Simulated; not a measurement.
Isolated molecules relaxed with PBE0-D4/def2-TZVP; ΔE leaves out vibrations. CCSD(T)/CBS adds triple-zeta CCSD(T) − MP2 to the extrapolated MP2 energy (def2 sets, frozen cores). DFT in def2-TZVPP. One conformer a species, not always the lowest.

`CBC1[SiH2][SiH2]1` + ethanol → `CBOCC` + `C1[SiH2][SiH2]1`  (ligand exchange at a B–C bond)

```
        level  ΔE (kJ/mol)
   r2SCANh-D4        -96.8
HF/def2-TZVPP       -112.6
```

(1) What does CCSD(T)/CBS give? (Estimate.)

Largest T1 diagnostic among the species: 0.013.

## Answers

(1) Computed: -95.0 kJ/mol. The listed levels differ from it by -1.8, -17.6 kJ/mol.

In def2-TZVPP, CCSD(T) changes the Hartree–Fock value by +15.1 kJ/mol (the triples alone add +2.1 kJ/mol) and MP2 changes it by +19.6 kJ/mol. At CCSD(T), def2-SVP lies −19.3 kJ/mol from the extrapolated value and def2-TZVPP −2.4 kJ/mol.

CCSD(T)/CBS has its own doubt, a few kJ/mol and more with outer-core shells, so smaller differences from it don't rank the levels.

Wall times of runs on species here: CCSD(T)/def2-TZVPP single point (4 runs), 30 s to 12 min each. They ran on 2 to 4 threads of AMD EPYC 7B13 or Arm Neoverse V2 (where recorded). Some shared hosts; development build.
